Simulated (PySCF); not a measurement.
Rows and methods have been separated. Pair them.

Ga(NH2tBu)H3, C₄H₁₄GaN.
SMILES: `[H][Ga]([H])([H])<-[NH2]C(C)(C)C`

The closed-shell ground state was solved 3 times with PySCF (density fitting, gas phase), always in the pcSseg-1 (pcSseg-2 on Ga) basis (218 functions), with these functionals: B3LYP, PBE and PBE0. Geometry: PBE0-D3(BJ)/def2-SVP; no solvent, vibrations or thermal averaging. Relativistic effects, spin–orbit coupling among them, are left out although an element past zinc is present.

```json
{"row": "P", "total energy (Eh)": "-2140.5446", "HOMO (eV)": "-7.16", "LUMO (eV)": "-0.10", "dipole (D)": "5.31"}
{"row": "Q", "total energy (Eh)": "-2139.8836", "HOMO (eV)": "-6.13", "LUMO (eV)": "-0.63", "dipole (D)": "5.29"}
{"row": "R", "total energy (Eh)": "-2139.9561", "HOMO (eV)": "-7.36", "LUMO (eV)": "0.18", "dipole (D)": "5.31"}
```

Problem. Which functional belongs to which row?

Solution. P = B3LYP, Q = PBE, R = PBE0. By rising HOMO–LUMO gap: PBE (GGA) 5.50 eV; B3LYP (global hybrid, 20 % exact exchange) 7.06 eV; PBE0 (global hybrid, 25 % exact exchange) 7.54 eV. Total energies of different functionals aren't bounds to one another; each is stationary for its own functional.

Wall time of the runs with 20 atoms in the input: B3LYP/pcSseg-1 Ga:pcSseg-2 NMR shielding, 96 s; PBE0/pcSseg-1 Ga:pcSseg-2 NMR shielding, 2.6 min; PBE/pcSseg-1 Ga:pcSseg-2 NMR shielding, 2.6 min. They ran on one thread of Intel Xeon at 2.5 GHz. The times give a sense of scale, and aren't a controlled comparison. The hosts were shared with other jobs.
